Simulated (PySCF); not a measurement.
Electric field gradients and quadrupole coupling constants

Compound: C₃H₁₄N₂Si₃.
SMILES with atom numbers: `[CH2:1]=[CH:2][Si@@H:3]([SiH2:4][NH2:5])[N:6]([CH3:7])[SiH3:8]` (hydrogens: H9, H10 on C1; H11 on C2; H12 on Si3; H13, H14 on Si4; H15, H16 on N5; H17, H18, H19 on C7; H20, H21, H22 on Si8)

Cartesian coordinates in Å at the GFN2-xTB level; atoms count from 1:
```xyz
22
C3H14N2Si3 angstrom
C     -1.7276   -2.2796   -0.1509
C     -0.7645   -1.6266   -0.7829
Si    -0.3251    0.1987   -0.4965
Si    -1.2526    1.0678    1.4298
N     -2.9246    1.4903    1.2668
N      1.4167    0.3865   -0.5224
C      2.0554    0.4083   -1.8215
Si     2.4697    0.0695    0.8146
H     -1.9432   -3.3240   -0.3237
H     -2.3549   -1.7900    0.5783
H     -0.1640   -2.1811   -1.4980
H     -0.7531    0.8904   -1.7410
H     -1.2825    0.1149    2.5481
H     -0.6549    2.3229    1.9000
H     -3.5955    0.7526    1.1254
H     -3.1660    2.2695    0.6760
H      3.0263    0.8998   -1.7582
H      2.2150   -0.6007   -2.2130
H      1.4392    0.9534   -2.5353
H      3.0505   -1.2810    0.7513
H      1.6626    0.2326    2.0186
H      3.5623    1.0450    0.7335
```

Field gradients from the PBE0/pcSseg-1 density (PySCF, non-relativistic), principal values in atomic units, ordered |Vxx| ≤ |Vyy| ≤ |Vzz|:

| atom | Vxx | Vyy | Vzz |
| --- | --- | --- | --- |
| N5 | 0.3219 | 0.6115 | -0.9334 |
| N6 | 0.1667 | 0.6596 | -0.8262 |

Problem. Find the asymmetry η = (Vxx − Vyy)/Vzz and the couplings χ = eQV/h (234.96 MHz × Q in barn × V in au), with Q(14N) = 0.02044 b.

Solution. 
| atom | environment | nucleus | η | χzz (MHz) | χxx (MHz) | χyy (MHz) |
| --- | --- | --- | --- | --- | --- | --- |
| N5 | silicon-bound nitrogen | 14N | 0.31 | -4.483 | 1.546 | 2.937 |
| N6 | nitrogen bridging silicon atoms | 14N | 0.60 | -3.968 | 0.801 | 3.168 |

The tensor is traceless: Vxx + Vyy + Vzz = 0.

Problem. What is Vzz at N5 in SI units (1 au = 9.71736 × 10²¹ V/m²)?

Solution. -0.9334 au = -9.070 × 10²¹ V/m².

Problem. And the gradient at the other heavy atoms, for which no coupling is worked out here?

Solution. 
| atom | environment | Vzz (au) | η |
| --- | --- | --- | --- |
| C1 | terminal =CH2 carbon | 0.353 | 0.43 |
| C2 | alkene CH carbon | 0.379 | 0.42 |
| Si3 | SiH silicon | 0.335 | 0.68 |
| Si4 | SiH2 silicon | 0.285 | 0.09 |
| C7 | N-methyl carbon | 0.255 | 0.07 |
| Si8 | SiH3 silicon | 0.290 | 0.05 |

Problem. What couplings would deuterons (Q(2H) = 0.00286 b) have in place of the hydrogens, at this geometry?

Solution. 
| atom | bonded to | bond length (Å) | Vzz (au) | η | χzz (kHz) |
| --- | --- | --- | --- | --- | --- |
| H9 | C1 | 1.080 | 0.3303 | 0.04 | 222 |
| H10 | C1 | 1.079 | 0.3329 | 0.06 | 224 |
| H11 | C2 | 1.086 | 0.3237 | 0.03 | 218 |
| H12 | Si3 | 1.487 | 0.1467 | 0.05 | 99 |
| H13 | Si4 | 1.470 | 0.1596 | 0.04 | 107 |
| H14 | Si4 | 1.468 | 0.1611 | 0.03 | 108 |
| H15 | N5 | 1.007 | 0.4301 | 0.16 | 289 |
| H16 | N5 | 1.007 | 0.4293 | 0.16 | 288 |
| H17 | C7 | 1.090 | 0.3042 | 0.07 | 204 |
| H18 | C7 | 1.094 | 0.2987 | 0.05 | 201 |
| H19 | C7 | 1.089 | 0.3054 | 0.07 | 205 |
| H20 | Si8 | 1.472 | 0.1555 | 0.03 | 104 |
| H21 | Si8 | 1.459 | 0.1645 | 0.07 | 111 |
| H22 | Si8 | 1.467 | 0.1586 | 0.04 | 107 |

One conformer (not necessarily the lowest) at the GFN2-xTB geometry, without solvent, vibrations or thermal averaging. GFN2-xTB bond lengths can be off by several hundredths of an ångström, more for odd bonds, and the gradients follow them. With so small a basis the couplings can be 20 % off.

The run behind these numbers computed NMR shieldings as well. On Arm Neoverse N1, one thread, shared host, this took 1.9 min (grids of density and orbitals included) and 1.1 GiB of memory at its peak.
